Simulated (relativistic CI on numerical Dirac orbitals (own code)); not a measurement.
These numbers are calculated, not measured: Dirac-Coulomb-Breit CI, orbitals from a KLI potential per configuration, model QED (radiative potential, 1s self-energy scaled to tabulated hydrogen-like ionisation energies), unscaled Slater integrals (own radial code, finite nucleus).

The strongest absorption lines from the ground level of an ion, among the configurations computed and to levels below about 546 eV (vacuum wavelength in nm, gf): 2.6622 (2.3), 2.8031 (3), 3.7796 (1.8), 3.8252 (4), 4.0561 (2.1), 4.4157 (0.6), 4.5419 (0.68), 4.6447 (0.7).

Q: Which ion is it?
A. Au⁴¹⁺
B. Fr⁴⁷⁺
C. Fr⁵¹⁺
D. Fr⁴⁹⁺

A: D. Fr⁴⁹⁺ has 38 electrons and the ground level 4s2 4p6 4d2 3F_2; the strongest line goes to 4s2 4p6 4d 4f 3G°_3. The pattern of lines fixes the number of electrons, and along that sequence the line energies rise steadily with the charge (about as its square where n changes within one kind of shell, about linearly where n is kept but much faster in heavy ions where fine structure, which grows about as Z⁴, sets the gap, and irregularly where shells cross), which fixes Z. Configurations outside the model, such as inner-shell arrays, can give stronger lines. At this charge energies of transitions that change n are usually good to better than 1 %, and those within a shell (Δn = 0) to a few per cent.

LS names give the leading component of a level, which can be under half, so a name can repeat, a term be missing and a line seem to break the LS rules.

Time and hardware: the calculation behind this took 1.1 s of wall time on one thread of Arm Neoverse V2. The host was shared with other jobs.
